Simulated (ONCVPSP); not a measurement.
# Before and after: ONCV potential for Th

| Quantity | Value |
| --- | --- |
| Element | Th (Z = 90) |
| Generator | ONCVPSP 4.0.1 |
| Type | optimised norm-conserving Vanderbilt (ONCV) |
| Functional | LDA (Perdew-Zunger) |
| Relativity | fully relativistic |
| Frozen core | [Xe] 4f14 5d10 |
| Valence charge | 12 |
| Reference configuration | 6s2 6p6 6d2.5 7s1.5 |
| Partial waves | 6s+7s: rc 2.85 bohr, ncon 4, nbas 8, qcut 3.6 1/bohr, 2 projectors; 6p: rc 3.10 bohr, ncon 4, nbas 8, qcut 5.4 1/bohr, 2 projectors, debl 2.5 Ha; 6d: rc 4.00 bohr, ncon 5, nbas 9, qcut 3.1 1/bohr, 2 projectors, debl 2.6 Ha; f scattering state at 0.17 Ha: rc 3.80 bohr, ncon 4, nbas 8, qcut 3.2 1/bohr, 3 projectors, debl 3.4 Ha |
| Local potential | polynomial inside 2.55 bohr (lpopt 5, dvloc0 2 Ha) |
| Core correction | Teter function, fcfact 4.75, rcfact 1.25 |

Open shells are filled in proportion to 2j + 1.

In the f channel the program set the typed energies aside and used -0.114, 3.286, 6.686 Ha (j = l + 1/2; the other j can differ).

All-electron outer shells of the reference configuration (LDA (Perdew-Zunger), scalar-relativistic, ld1.x):

```
shell  level (eV)  outermost node (bohr)  outermost maximum (bohr)
   6s      -45.64                   0.81                      1.40
   6p      -23.00                   0.92                      1.67
   7s       -4.39                   1.82                      3.53
   6d       -2.92                   1.13                      2.46
```

Change: local potential polynomial inside 2.20 bohr (lpopt 5, dvloc0 0 Ha).

Cutoffs: the cutoffs (Ha) at which the residual kinetic energy of the hardest occupied pseudo-wave falls to 1 and 0.1 mHa per electron; they do not see the model core or the augmentation charge, which bear on the density cutoff. Errors are all-electron minus pseudo energies relative to the spin-unpolarised reference configuration.

Task: How do hardness, ghosts and transferability respond?

Result: The potential gets neither clearly harder nor softer (5.6 Ha and 8.6 Ha → 5.6 Ha and 8.6 Ha); the errors of the 4 common tests hardly move; neither file shows a bound ghost.

```csv
quantity,base,changed
"cutoff, loose",5.6 Ha,5.6 Ha
"cutoff, tight",8.6 Ha,8.6 Ha
bound ghosts,none,none
GHOST(+) flags under 300 eV,d3/2 at 80.4 eV,"s at 50.8 eV, d3/2 at 232.0 eV"
"error for 6s2 6p6 6d2 7s2, meV [ΔE -0.70 eV]",-1.3,-1.2
"error for 6s2 6p6 6d2 7s1, meV [ΔE 6.39 eV]",+0.4,+0.4
"error for 6s2 6p6 6d2 7s0, meV [ΔE 18.86 eV]",-7.8,-7.9
"error for 5f1 6s2 6p6 6d2 7s0, meV [ΔE 7.67 eV]",+849,+849
s: phases at 2.89 bohr within 0.05 rad from the reference energy up to (Ha; the scan ends near 5),2.2,1.5
p3/2: phases at 3.14 bohr within 0.05 rad from the reference energy up to (Ha; the scan ends near 5),3.4,3.2
p1/2: phases at 3.14 bohr within 0.05 rad from the reference energy up to (Ha; the scan ends near 5),3.1,2.9
d5/2: phases at 4.06 bohr within 0.05 rad from the reference energy up to (Ha; the scan ends near 5),4.8,4.8
d3/2: phases at 4.06 bohr within 0.05 rad from the reference energy up to (Ha; the scan ends near 5),0.5,0.5
f7/2: phases at 3.85 bohr within 0.05 rad from the reference energy up to (Ha; the scan ends near 5),-0.1,-0.1
f5/2: phases at 3.85 bohr within 0.05 rad from the reference energy up to (Ha; the scan ends near 5),-0.1,-0.1
"rms error of d²Exc/dni dnj with the model core, mHa",3.24,3.24
```

Base: The cutoffs count occupied waves only; projector 2 of the f channel, the hardest unoccupied one, needs 20 Ha at the loose tolerance. These tests converged, but a pseudo level misses the all-electron one widely, so the file describes the atom poorly there or has found another state: 5f1 6s2 6p6 6d2 7s0: 5f by 1.7 eV. Changed file: The cutoffs count occupied waves only; projector 2 of the f channel, the hardest unoccupied one, needs 20 Ha at the loose tolerance. These tests converged, but a pseudo level misses the all-electron one widely, so the file describes the atom poorly there or has found another state: 5f1 6s2 6p6 6d2 7s0: 5f by 1.7 eV.

Time and hardware: of two timed runs behind this, the shorter took 9.6 s of wall time and the longer 9.7 s, on one thread (processor not recorded).
